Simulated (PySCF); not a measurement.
## Simulated characterisation data

Calculated, not measured (PySCF): NMR shieldings at PBE0/pcSseg-1/GIAO, geometry from GFN2-xTB. Equivalent nuclei averaged, one computed conformer, non-relativistic Hamiltonian, no solvent.

Scale: 1H (σ = 31.72 ppm) and 13C (σ = 186.93 ppm) vs TMS (reference shieldings calculated alike). Splittings of carbon signals by F and P are missing where no couplings were computed. Where no couplings were computed, multiplicities follow the n + 1 count of equivalent neighbours, and m marks all less simple cases (inequivalent or close neighbours, rings, F or P nearby). Shifts are as computed. Against solution values, carbons near 30 ppm lie about +3 ppm off and those near 130 ppm about +5 ppm. Of 1211 compounds with measured shifts, 218 miss one by over three times the rms of a fit or turn the order of signals round; such compounds aren't used in these exercises.

**1.** `InChI=1S/C4H4O3Si/c5-2-3-1-4(6)8-7-3/h1,8H2`. 1H NMR (600 MHz, computed): δ 4.85 (s, 2H), 3.64 (s, 2H). 13C{1H} NMR (computed): δ 254.6 (C), 248.0 (C), 91.2 (C), 41.8 (CH2).

**2.** SMILES CC(C)(C)CC(F)(F)F, C6H11F3. 1H NMR (600 MHz, computed): δ 1.97 (m, 2H), 1.12 (s, 9H). 13C{1H} NMR (computed): δ 136.4, 50.6, 31.6, 31.4.

Cost: of two timed runs behind this (PBE0/pcSseg-1 NMR shielding; inputs of 12 to 20 atoms), the shorter needed 68 s of wall time and the longer 90 s, on one thread of AMD EPYC or Intel Xeon at 2.5 GHz. The hosts were shared with other jobs, which can slow a run.
